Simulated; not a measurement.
Program: an electronic-structure code. Geometries: PBE0-D4/def2-TZVP. ΔE: electronic, gas phase. CCSD(T)/CBS is the MP2 limit (def2-TZVPP, def2-QZVPP) plus CCSD(T) − MP2 in def2-TZVPP, frozen cores. DFT in def2-TZVPP. B3LYP here is the variant with VWN-RPA as its local correlation; programs differ in this. Elements past krypton have def2 core potentials. For Cd outer-core shells are correlated without core-valence functions, which leaves a few kJ/mol of doubt a bond. Scalar relativity is left out up to krypton. Each species was taken in one conformer, which may not be the lowest.

Reaction (formal exchange of groups at a C–Zn bond): `[CH3][Zn][CH2]S` + `C[CH2][Cd][CH3]` → `[CH3][Cd][CH](C)C` + `S[CH2][ZnH]`

(1) Is it downhill or uphill in electronic energy at CCSD(T)/CBS, and by how much? (An estimate is asked.)

(2) What do these levels give: r2SCAN-D4, B3LYP-D4, B2PLYP, r2SCAN, PBE0, B3LYP, MP2/def2-TZVPP, SCS-MP2/def2-TZVPP, CCSD/def2-TZVPP, CCSD(T)/def2-TZVPP, HF/def2-QZVPP, CCSD/CBS(def2)? (Estimate.)

Largest T1 diagnostic among the species: 0.014.

Answers

(1) Computed: Uphill: ΔE = +9.5 kcal/mol.

(2) The program gave: r2SCAN-D4 9.0, B3LYP-D4 8.5, B2PLYP 9.8, r2SCAN 9.2, PBE0 9.4, B3LYP 10.1, MP2/def2-TZVPP 9.5, SCS-MP2/def2-TZVPP 8.9, CCSD/def2-TZVPP 8.6, CCSD(T)/def2-TZVPP 8.6, HF/def2-QZVPP 8.0, CCSD/CBS(def2) 9.5 kcal/mol.

The D4 term adds −1.6 kcal/mol with B3LYP and −0.8 kcal/mol with PBE0; it sums over pairs of atoms, weighted by their polarisabilities, and B3LYP, whose exchange is more repulsive, gets the larger term. In def2-TZVPP, CCSD(T) changes the Hartree–Fock value by +0.7 kcal/mol (the triples alone add +0.0 kcal/mol) and MP2 by +1.7 kcal/mol.

Wall-clock times of runs on species here (7 to 15 atoms): PBE0-D4/def2-TZVPP single point (4 runs), 1.8 to 4.1 s each on 2 to 4 threads, plus one NVIDIA H100 GPU for one of the runs; CCSD(T)/def2-TZVPP single point (2 runs), 8.1 s to 7.8 min each on 2 to 4 threads, plus one NVIDIA H100 GPU for one of the runs. They ran on various AMD EPYC and Arm Neoverse processors. The hosts and some GPUs were shared, and the program was a development build.
